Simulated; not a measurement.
Results of a calculation; reference values are marked as such.
Species: No49+. Configuration: [Kr] 4d9 4f7 5p1 (not the ground configuration). Code: a radial shooting solver on a logarithmic mesh with Libxc functionals. Model: Dirac Kohn-Sham, PBE, spin-unpolarised, spherical densities, point nucleus; open shells fill j = l - 1/2 first.

Normalised radial functions P(r) = r R(r) (large component), r in bohr:

```
   r/bohr * 4p3/2, o 4f7/2 (the largest magnitude, 2.17, reaches the edge; | marks zero, & curves that meet)
0.0004929                             &
0.0006368                             &
0.0008225                             &
 0.001063                             &
 0.001373                             &
 0.001773                             &
  0.00229                             o*
 0.002958                             o*
 0.003852                             o*
 0.004976                             o *
 0.006428                             o  *
 0.008303                             o   *
  0.01073                             o     *
  0.01385                             o       *
   0.0179                             o         *
  0.02312                             o           *
  0.02986                             o           *
  0.03858                             |o        *
  0.04983                             | o *
  0.06437                        *    |   o
  0.08315               *             |      o
   0.1074            *                |           o
   0.1387                    *        |                 o
   0.1792                             |      *                o
   0.2334                             |                      *  o
   0.3015                             |                      o   *
   0.3894                             |              o   *
    0.503                             |      o*
   0.6498                             | &
   0.8394                             &
    1.084                             &
    1.401                             &
```

4p3/2: eigenvalue -3408.1 eV, 2 radial nodes at r = 0.0556, 0.161 bohr, <r> = 0.290 bohr, 90 % of the charge inside 0.415 bohr. 4f7/2: eigenvalue -2624.8 eV, 0 radial nodes, <r> = 0.266 bohr, 90 % of the charge inside 0.397 bohr.

The run behind this took 0.15 s on one thread (processor not recorded).
